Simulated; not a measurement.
Results of a calculation; reference values are marked as such.
Valence configurations of the curium ion Cm2+ (all share [Rn]). Level of theory: Dirac Kohn-Sham, LDA (Slater exchange, Perdew-Wang correlation), spin-unpolarised, spherical densities, finite nucleus; open shells fill j = l - 1/2 first; Fermi nuclear charge, rms radius 5.8153 fm (a radial shooting solver on a logarithmic mesh with Libxc functionals). Energies are relative to 5f8; eigenvalues in eV.

| valence | E (eV) | e(5f5/2) | e(5f7/2) | e(6d3/2) | e(7p1/2) | e(7s1/2) |
|---|---|---|---|---|---|---|
| 5f8 | 0.000 | -17.407 | -16.098 | - | - | - |
| 5f7 6d1 | 3.365 | -20.999 | -19.603 | -15.128 | - | - |
| 5f7 7p1 | 7.022 | -23.729 | -22.321 | - | -13.124 | - |
| 5f6 7s2 | 9.084 | -28.657 | - | - | - | -18.564 |
| 5f6 7p2 | 18.689 | -30.482 | - | - | -14.738 | - |
| 5f7.5 7s0.5 | 0.887 | -20.021 | -18.664 | - | - | -16.080 |
| 5f6 6d2 | 9.049 | -24.839 | - | -16.420 | - | - |
| 5f7 7s1 | 2.629 | -22.775 | -21.370 | - | - | -16.954 |
| 5f6 6d1 7s1 | 8.869 | -26.712 | - | -17.698 | - | -17.690 |
| 5f6.5 7p1.5 | 12.225 | -27.058 | -25.601 | - | -13.958 | - |

NIST lists [Rn] 5f8 as the ground configuration; this level of theory agrees among the configurations tried. The energies are those of spherical spin-averaged densities, not of single terms.

Timing: 10 timed runs behind this needed 0.18 to 0.21 s of wall time each (median 0.19 s), on one thread (processor not recorded).
